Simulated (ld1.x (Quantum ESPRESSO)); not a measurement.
# Building the TM potential for calcium (LDA (PZ), scalar-relativistic).

ld1.x (Quantum ESPRESSO) 7.5 input, shortened:

```
&input
   title='Ca', zed=20., rel=1, dft='PZ', iswitch=3,
   config='[Ar] 3d0 4s2 4p0 4f-2'
 /
 &inputp
   pseudotype=2, tm=.true., lloc=0,
   nlcc=.false.
 /
4
3P  2  1   6.00   0.00  2.05  2.05  0.0
3D  3  2   0.00   0.00  2.50  2.50  0.0
4F  4  3  -2.00   3.06  2.00  2.00  0.0
3S  1  0   2.00   0.00  1.25  1.25  0.0
 &test
   configts(1)='3s2 3p6 3d0 4s2 4p0'
 /
```

Occupied shells without a wave of their own: 4s. They enter only through the test configuration that unscreens the potential.

All-electron outer shells of the reference configuration (LDA (PZ), scalar-relativistic, ld1.x):

| shell | level (eV) | outermost node (bohr) | outermost maximum (bohr) |
| --- | --- | --- | --- |
| 2s | -413.12 | 0.10 | 0.30 |
| 2p | -334.59 | – | 0.25 |
| 3s | -46.82 | 0.45 | 0.99 |
| 3p | -27.98 | 0.42 | 1.04 |
| 4s | -3.87 | 1.43 | 3.33 |
| 3d | -2.13 | – | 1.29 |
| 4p | -1.44 | 1.63 | 4.39 |

Does the generator finish with these settings?

Yes, a potential is produced.

Estimate the cutoffs (Ry, on a coarse ladder) from which the occupation-weighted sum of valence levels, in a spherical-Bessel basis at the reference potential, stays within 10 and 1 mRy of its value at 400 Ry.

80 Ry and 110 Ry.

Does the potential have ghost states?

No extra level below or beside the all-electron valence levels (p, d, f, s tested).

Which valence shell sets the plane-wave cutoff?

3s: its level needs 100 Ry to come within 1 mRy, against 45 Ry for 4s.

Tests: 3s2 3p6 3d0 4s1 4p0; 3s2 3p6 3d0 4s0 4p0; 3s2 3p6 3d0 4s1.5 4p0; 3s2 3p6 3d0.5 4s1.5 4p0; 3s2 3p6 3d0 4s0 4p2; 3s2 3p6 3d1 4s0 4p0; 3s2 3p6 3d0 4s0 4p1. Which has the largest error in its energy relative to the reference configuration, and how large is it?

3s2 3p6 3d0 4s0 4p0, with -181 meV (all-electron minus pseudo) on +18.41 eV.

The run behind this took 1.3 s on one thread (processor not recorded).
